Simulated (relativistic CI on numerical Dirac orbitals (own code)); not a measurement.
# Cf XVI: computed level list

Calculated at this level of theory: Dirac-Coulomb-Breit CI, KLI orbitals optimised for each configuration, model QED, unscaled Slater integrals (own radial code, finite nucleus).

Configurations in the expansion (outside the closed core [Xe] 4f14 5d10): 5f³6s², 5f²6s²6p, 5f³6s6p, 5f⁵, 5f⁴6s, 5f²6s6p², 5f6s²6p6d, 5f²6s²6d, 5f²6s²5g, 5f6s²6p7s, 5f²6s²7s, 5f6s²6p², 6s²6p³, 5f6s6p³, 6s²6p²6d, 6s²5g6p², 6s²6p²7s. Double excitations out of closed p, d and f shells are left out; levels of such configurations are missing from the list, as are those of other unlisted configurations, and high levels can miss mixing partners.

```tsv
No.	Configuration	Term	J	E (cm⁻¹)	%	Next component (%)
1	5f6p²(1S)	²F°	5/2	0.0	34	29 ⁴G°
2	5f²(3H)6p	⁴I°	9/2	14846.6	58	31 ²H°
3	5f6p²(1S)	²F°	7/2	21906.4	25	14 ⁴D°
4	5f²(3F)6p	⁴G°	5/2	31426.1	60	25 ²F°
5	5f²(3H)6p	⁴H°	7/2	31818.1	40	35 ²G°
6	5f²(3F)6p	²D°	3/2	32387.5	40	33 ⁴F°
7	5f²(3H)6p	⁴I°	11/2	38556.3	52	16 ²I°
8	5f²6s²6p	²G°	9/2	39962.0	26	23 ⁴H°
9	5f²(3F)6p	⁴G°	7/2	42712.4	44	21 ²G°
10	5f²(3F)6p	⁴F°	5/2	45836.7	33	27 ²D°
11	5f²(3H)6p	⁴G°	9/2	47102.3	23	20 ²G°
12	5f²(3H)6p	⁴G°	11/2	55408.2	49	25 ²H°
13	5f²(3H)6p	²I°	13/2	56104.6	37	23 ⁴H°
14	5f²6s²6p	²D°	3/2	57031.6	21	21 ²P°
15	5f²(3F)6p	²F°	7/2	57155.4	34	22 ⁴D°
16	5f³6s²	⁴I°	9/2	58953.3	72	10 ²H°
17	5f²(3P)6p	⁴D°	1/2	61576.5	53	25 ²P°
18	5f²(1D)6p	²F°	5/2	65596.1	30	25 ²D°
19	5f²(3P)6p	⁴P°	1/2	67215.9	45	28 ²S°
20	5f²(1G)6p	²F°	7/2	67504.2	33	30 ⁴D°
21	5f²(3P)6p	⁴D°	3/2	68072.0	54	14 ²D°
22	5f²(1G)6p	²H°	9/2	69134.8	34	27 ²G°
23	5f³6s²	⁴I°	11/2	71139.0	93	4 ²H°
24	5f²(1I)6p	²K°	13/2	72928.6	37	27 ²I°
25	5f²(1I)6p	²H°	11/2	74857.6	45	38 ²I°
26	5f³6s²	⁴F°	3/2	79592.5	37	17 ²D°
27	5f³6s²	²D°	5/2	81608.5	24	23 5f²6s²6p ²F°
28	5f³6s²	⁴F°	3/2	82683.6	35	19 5f²6s²6p ²P°
29	5f³6s²	⁴I°	13/2	82797.0	89	5 5f²6s²6p ²K°
30	5f³6s²	²H°	9/2	86139.3	39	27 ²G°
```

Energies count from the lowest computed level; ° marks odd parity. Percentages are summed over parent terms; the parents shown are those of the largest component, closed shells are left out there.

The mean weight of the leading LS term, summed over parents, in these 30 levels is 43 %, and that of the leading jj configuration (from the same eigenvectors) 76 %, so jj coupling describes them better and the LS labels are nominal.

At this charge transitions that keep the count of f electrons are usually good to a few per cent. Terms inside the open d or f shell come out 10 to 20 % too wide with unscaled integrals. Levels and lines within the n = 5 or 6 shells can be off by up to 10 % or somewhat more, and those that change n by about 2 %, since core polarisation is missing. Levels that differ in their count of f electrons can be misplaced by several ten thousand cm⁻¹, since the correlation energy of f electrons is missing or only estimated; rates across such gaps can be off by orders of magnitude. The computed lowest level isn't the tabulated ground level, which NIST ASD gives as 5f3 °; for such ions that label comes from theory and may be the wrong one.

LS names give the leading component of a level, which can be under half, so a name can repeat, a term be missing and a line seem to break the LS rules.

Cost: the calculation behind this needed 1.7 s of wall time on one thread of Intel Xeon 6975P-C (Granite Rapids). The host was shared with other jobs.
